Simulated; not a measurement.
Born–Oppenheimer molecular dynamics of C4H9AlO (15 atoms, charge 0, multiplicity 1). It starts from a relaxed structure.

The calculation used RKS PBE0/STO-3G.

- ensemble: NVT, Langevin thermostat
- time step: 0.5 fs
- steps asked: 153
- set temperature: 100 K
- friction: 0.01 /fs
- seed: 331751

Frames 0.5 fs apart, positions in Å.

Velocities at 0 fs (Å/ps):

```
C -1.07 1.67 -1.26
Al 1.72 0.03 -0.10
C 0.62 -4.29 -0.87
C -2.74 0.45 -2.04
C -0.18 -0.50 -0.29
O 0.73 -2.46 4.58
H -6.08 -11.97 -4.31
H 2.49 -5.56 -1.54
H 7.15 9.51 -10.19
H -12.99 21.97 -3.91
H 9.10 16.91 1.48
H -16.07 17.02 0.78
H -9.74 7.13 2.60
H -3.00 9.45 -3.50
H 11.58 5.80 1.91
```

```xyz
15
Properties=species:S:1:pos:R:3 time_fs=0 energy_less_start_eV=0.000 T=93
C 0.811 -3.080 0.068
Al 0.983 -1.320 -0.645
C -0.105 0.082 0.018
C -0.067 1.328 -0.462
C -0.944 2.494 0.040
O -1.744 2.182 1.211
H -0.066 -3.588 -0.347
H 1.675 -3.713 -0.152
H 0.678 -3.077 1.155
H 1.957 -0.999 -1.738
H -0.843 -0.077 0.819
H 0.620 1.615 -1.273
H -1.664 2.776 -0.755
H -0.292 3.384 0.203
H -1.020 1.942 1.889
15
Properties=species:S:1:pos:R:3 time_fs=0.5 energy_less_start_eV=0.004 T=91
C 0.810 -3.079 0.068
Al 0.984 -1.320 -0.645
C -0.105 0.080 0.017
C -0.068 1.329 -0.463
C -0.944 2.494 0.040
O -1.744 2.181 1.214
H -0.069 -3.594 -0.349
H 1.676 -3.716 -0.153
H 0.681 -3.072 1.150
H 1.951 -0.987 -1.740
H -0.838 -0.068 0.819
H 0.612 1.623 -1.272
H -1.669 2.779 -0.754
H -0.293 3.389 0.201
H -1.014 1.945 1.890
15
Properties=species:S:1:pos:R:3 time_fs=1 energy_less_start_eV=0.014 T=90
C 0.810 -3.078 0.067
Al 0.985 -1.319 -0.645
C -0.105 0.078 0.017
C -0.070 1.329 -0.464
C -0.944 2.493 0.040
O -1.743 2.179 1.216
H -0.071 -3.600 -0.352
H 1.677 -3.719 -0.154
H 0.684 -3.068 1.146
H 1.945 -0.975 -1.742
H -0.832 -0.060 0.820
H 0.604 1.631 -1.272
H -1.673 2.783 -0.753
H -0.295 3.394 0.200
H -1.009 1.949 1.890
15
Properties=species:S:1:pos:R:3 time_fs=1.5 energy_less_start_eV=0.028 T=83
C 0.809 -3.077 0.067
Al 0.986 -1.319 -0.645
C -0.104 0.076 0.016
C -0.071 1.329 -0.465
C -0.943 2.493 0.040
O -1.743 2.178 1.218
H -0.073 -3.605 -0.353
H 1.678 -3.722 -0.155
H 0.686 -3.063 1.143
H 1.939 -0.963 -1.744
H -0.827 -0.051 0.822
H 0.596 1.638 -1.271
H -1.678 2.786 -0.752
H -0.296 3.398 0.199
H -1.003 1.952 1.890
15
Properties=species:S:1:pos:R:3 time_fs=2 energy_less_start_eV=0.043 T=74
C 0.809 -3.076 0.066
Al 0.986 -1.319 -0.645
C -0.104 0.075 0.015
C -0.073 1.329 -0.466
C -0.943 2.493 0.040
O -1.742 2.177 1.220
H -0.074 -3.609 -0.353
H 1.679 -3.723 -0.156
H 0.689 -3.058 1.140
H 1.934 -0.952 -1.746
H -0.823 -0.043 0.824
H 0.589 1.645 -1.271
H -1.682 2.789 -0.750
H -0.299 3.401 0.198
H -0.998 1.956 1.890
15
Properties=species:S:1:pos:R:3 time_fs=2.5 energy_less_start_eV=0.056 T=65
C 0.808 -3.076 0.065
Al 0.987 -1.319 -0.645
C -0.103 0.073 0.015
C -0.074 1.329 -0.467
C -0.943 2.493 0.039
O -1.741 2.175 1.222
H -0.073 -3.612 -0.354
H 1.679 -3.724 -0.156
H 0.692 -3.054 1.139
H 1.928 -0.941 -1.748
H -0.819 -0.036 0.828
H 0.582 1.652 -1.272
H -1.686 2.790 -0.748
H -0.303 3.404 0.196
H -0.993 1.960 1.891
15
Properties=species:S:1:pos:R:3 time_fs=3 energy_less_start_eV=0.063 T=63
C 0.808 -3.075 0.064
Al 0.988 -1.319 -0.645
C -0.103 0.072 0.014
C -0.075 1.329 -0.467
C -0.943 2.493 0.039
O -1.740 2.174 1.224
H -0.071 -3.614 -0.354
H 1.678 -3.724 -0.156
H 0.695 -3.050 1.141
H 1.922 -0.930 -1.751
H -0.816 -0.029 0.832
H 0.576 1.659 -1.273
H -1.690 2.791 -0.744
H -0.306 3.405 0.194
H -0.989 1.962 1.893
15
Properties=species:S:1:pos:R:3 time_fs=3.5 energy_less_start_eV=0.067 T=60
C 0.807 -3.075 0.063
Al 0.988 -1.319 -0.645
C -0.103 0.071 0.014
C -0.077 1.328 -0.468
C -0.943 2.494 0.039
O -1.739 2.173 1.226
H -0.068 -3.616 -0.353
H 1.676 -3.722 -0.155
H 0.696 -3.047 1.144
H 1.917 -0.919 -1.754
H -0.814 -0.022 0.837
H 0.572 1.666 -1.275
H -1.691 2.791 -0.741
H -0.309 3.404 0.192
H -0.985 1.966 1.894
15
Properties=species:S:1:pos:R:3 time_fs=4 energy_less_start_eV=0.068 T=59
C 0.806 -3.075 0.062
Al 0.989 -1.319 -0.646
C -0.102 0.071 0.013
C -0.078 1.327 -0.468
C -0.943 2.494 0.039
O -1.738 2.172 1.228
H -0.065 -3.616 -0.352
H 1.674 -3.720 -0.155
H 0.697 -3.044 1.149
H 1.912 -0.909 -1.756
H -0.813 -0.017 0.842
H 0.568 1.672 -1.279
H -1.692 2.791 -0.736
H -0.311 3.404 0.190
H -0.982 1.970 1.895
15
Properties=species:S:1:pos:R:3 time_fs=4.5 energy_less_start_eV=0.072 T=57
C 0.806 -3.074 0.060
Al 0.990 -1.319 -0.646
C -0.102 0.070 0.012
C -0.080 1.326 -0.468
C -0.944 2.494 0.040
O -1.737 2.171 1.230
H -0.061 -3.616 -0.349
H 1.671 -3.716 -0.155
H 0.696 -3.042 1.153
H 1.908 -0.900 -1.758
H -0.812 -0.012 0.848
H 0.566 1.677 -1.283
H -1.692 2.791 -0.732
H -0.314 3.403 0.187
H -0.981 1.974 1.895
15
Properties=species:S:1:pos:R:3 time_fs=5 energy_less_start_eV=0.079 T=58
C 0.805 -3.074 0.058
Al 0.991 -1.319 -0.646
C -0.101 0.070 0.011
C -0.081 1.326 -0.469
C -0.944 2.495 0.040
O -1.736 2.169 1.232
H -0.057 -3.615 -0.346
H 1.669 -3.713 -0.155
H 0.695 -3.040 1.157
H 1.904 -0.890 -1.760
H -0.811 -0.008 0.854
H 0.563 1.681 -1.288
H -1.692 2.790 -0.728
H -0.315 3.401 0.184
H -0.980 1.979 1.895
15
Properties=species:S:1:pos:R:3 time_fs=5.5 energy_less_start_eV=0.090 T=47
C 0.804 -3.074 0.057
Al 0.991 -1.319 -0.646
C -0.101 0.070 0.011
C -0.082 1.325 -0.469
C -0.945 2.496 0.040
O -1.734 2.168 1.233
H -0.054 -3.613 -0.343
H 1.667 -3.709 -0.155
H 0.693 -3.038 1.160
H 1.900 -0.881 -1.762
H -0.810 -0.005 0.860
H 0.561 1.684 -1.292
H -1.691 2.787 -0.724
H -0.316 3.400 0.182
H -0.981 1.983 1.895
```

Of the whole run (76 fs, mean temperature of the second half 70 K): The mean temperature of the second half is 30 % below the set value. A run of 0.076 ps of so small a system gives no equilibrium averages. Limits of this set-up: minimal basis.

Time of the run: 6.5 min on 1 thread of Arm Neoverse V2, with other jobs on the host, peak memory 0.11 GiB.
